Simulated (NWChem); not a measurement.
|  | SMILES | formula | geometry optimised at |
|---|---|---|---|
| A | N[SiH](F)F | SiNH3F2 | PBE0/def2-SVP |
| B | C#C/C=C/C#N | C5H3N | PBE-D3(BJ)/def2-SVP |
| C | O=C1CC[C@@H]1F | C4H5FO | B3LYP/6-31G* (spherical d) |
| D | CC(F)(F)C=O | C3H4F2O | PBE-D3(BJ)/def2-SVP |

### Question
Rank by dipole moment, lowest first, as NWChem gives it at OLYP/def2-SVP. Flexible species stand in one conformer each, which need not be the lowest.

### Answer
D (0.82 D), A (2.71 D), C (3.17 D), B (3.92 D)
